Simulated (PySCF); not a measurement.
C₃H₁₂GaP, neutral, multiplicity 1. Atoms are numbered in the order given.

```xyz
17

Ga     0.0000     0.0000     0.5559
C     -1.8025     0.8396     0.8032
H     -1.8597     1.8597     0.3715
H     -2.0065     0.9346     1.8914
H     -2.6203     0.2270     0.3716
C      1.6284     1.1413     0.8032
H      1.8127     1.2704     1.8914
H      1.5067     2.1557     0.3716
H      2.5404     0.6807     0.3715
C      0.1742    -1.9808     0.8032
H      0.1938    -2.2050     1.8914
H      1.1136    -2.3827     0.3716
H     -0.6807    -2.5404     0.3715
P      0.0000     0.0000    -2.0785
H     -1.0075    -0.7142    -2.8054
H      1.1222    -0.5154    -2.8054
H     -0.1148     1.2296    -2.8054
```
Charge 0, spin multiplicity 1.

Geometry: PBE-D3(BJ)/def2-SVP. The isomer is the one that the SMILES or the coordinates give; other isomers of the formula were not compared.

All values below come from PBE-D3(BJ)/def2-SVP (PySCF).

Frequencies are harmonic and unscaled.

Modes within 1.5 cm⁻¹ of each other (mostly degenerate sets) share a row, with their intensities summed.

```csv
mode,ν (cm⁻¹),IR (km/mol),moving atoms (share of kinetic energy)
1–2,59,1.8,"C 40 %, H 39 %, P 12 %"
3,71,0.0,H 98 %
4,103,0.0,H 100 %
5–6,106,0.0,H 92 %
7–8,139,3.3,"C 49 %, H 40 %, Ga 11 %"
9,145,7.1,"C 42 %, H 32 %, Ga 18 %"
10,151,5.2,"P 61 %, Ga 31 %, H 8 %"
11–12,281,7.6,"H 77 %, P 18 %"
13,496,8.1,"C 79 %, H 20 %"
14–15,543,69.7,"C 59 %, Ga 22 %, H 20 %"
16,618,0.0,"H 86 %, C 14 %"
17–18,633,14.2,"H 82 %, C 17 %"
19,712,165.9,"H 75 %, C 21 %"
20–21,737,107.6,"H 76 %, C 22 %"
22,956,72.6,H 92 %
23–24,1075,14.4,H 98 %
25–26,1160,19.9,"H 80 %, C 20 %"
27,1167,0.0,"H 82 %, C 18 %"
28–30,1381,1.7,H 95 %
31–32,1389,1.9,H 96 %
33,1394,1.3,H 96 %
34,2356,49.2,H 98 %
35–36,2386,54.7,H 97 %
37–39,2962,41.5,H 97 %
40–42,3054,31.2,"H 91 %, C 9 %"
43–45,3069,44.2,"H 91 %, C 9 %"
```
